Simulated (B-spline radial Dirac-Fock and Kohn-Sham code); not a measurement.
**Binding energies of Pa¹⁰⁺**

System: Pa¹⁰⁺, [Xe] 4f14 5d10 6s2 6p1; nuclear rms radius 5.6995 fm (A = 231).

Level of theory: Dirac-Fock (average of configuration) total-energy differences with a finite nucleus, the Breit interaction including its frequency dependence, and self-energy and vacuum-polarisation corrections; a radial atomic solver. Correlation energy is missing from these numbers. Energies are counted from the vacuum level.

All terms are in eV, carry their sign (relaxation lowers the binding energy) and add up to the binding energy; ⟨r⟩ is the mean radius of the orbital in the initial state.

```
subshell  −ε (Koopmans)  relaxation    Gaunt  retardation  self-energy  vacuum polarisation  binding energy  ⟨r⟩ (bohr)
      1s       113552.9      -98.56  -511.10        49.25      -326.49                80.28        112746.3       0.014
      2s        21420.6      -57.06   -61.67         4.76       -52.92                12.51         21266.2       0.057
   2p1/2        20625.0      -62.81  -104.27        10.09        -4.31                 1.39         20465.1       0.047
   2p3/2        16995.4      -56.95   -66.50        15.73        -4.80                -0.38         16882.5       0.057
      3s         5574.8      -30.14   -12.08         0.92       -12.42                 2.92          5523.9       0.149
   3p1/2         5214.3      -31.71   -20.53         1.63        -1.31                 0.35          5162.7       0.141
   3p3/2         4371.6      -28.51   -12.62         3.16        -1.25                -0.12          4332.3       0.159
   3d3/2         3801.8      -32.15    -9.14         0.89         0.82                -0.14          3762.1       0.137
   3d5/2         3631.2      -31.09    -6.38         0.97         0.38                -0.13          3595.0       0.142
      4s         1558.8      -11.55    -2.73         0.21        -3.27                 0.77          1542.2       0.325
   4p1/2         1395.7      -11.70    -4.74         0.36        -0.27                 0.08          1379.4       0.324
   4p3/2         1174.3      -10.06    -2.62         0.75        -0.26                -0.04          1162.1       0.359
   4d3/2          913.3      -10.30    -1.46         0.12         0.26                -0.04           901.8       0.356
   4d5/2          872.1       -9.81    -0.81         0.14         0.15                -0.04           861.7       0.367
   4f5/2          528.0      -10.54     0.13        -0.09         0.22                -0.03           517.6       0.358
   4f7/2          517.5      -10.29     0.42        -0.09         0.18                -0.03           507.7       0.364
      5s          463.1       -2.70    -0.59         0.04        -0.78                 0.19           459.3       0.684
   5p1/2          397.4       -2.56    -0.99         0.07        -0.03                 0.01           393.9       0.713
   5p3/2          345.4       -2.03    -0.50         0.16        -0.03                -0.02           343.0       0.784
   5d3/2          245.0       -1.70    -0.17         0.01         0.08                -0.01           243.2       0.868
   5d5/2          237.0       -1.55    -0.05         0.02         0.06                -0.01           235.5       0.893
      6s          172.8       -0.35    -0.15         0.01        -0.21                 0.05               ?       1.383
      6p          144.7       -0.21    -0.17         0.04         0.00                 0.00           144.3       1.605
```

Q: Which binding energy belongs in the row of 6s?

A: 172.2 eV, the sum of the terms in that row (to rounding).

For the deepest level, K (1s), the Breit terms make up -0.410 % of the binding energy, QED -0.218 % and orbital relaxation -0.087 %.

Spin-orbit splittings: 2p 3582.6 eV, 3p 830.4 eV, 3d 167.1 eV, 4p 217.3 eV, 4d 40.09 eV, 4f 9.96 eV, 5p 50.95 eV, 5d 7.76 eV.

Going to the tabulated ground configuration of the next ion removes an electron from P2,3 (6p), computed at 144.3 eV. NIST lists 153 ± 2.4 eV as the ionisation energy of this species (theoretical), +8.67 eV from the computed value. Where a p, d or f shell is open in either ion the computed value averages over both j values and all terms, while the table refers to the lowest levels; that difference holds spin-orbit splitting (largest in heavy or highly charged ions), term energies where several electrons share open shells, and correlation, and it can reach 10 % or more.
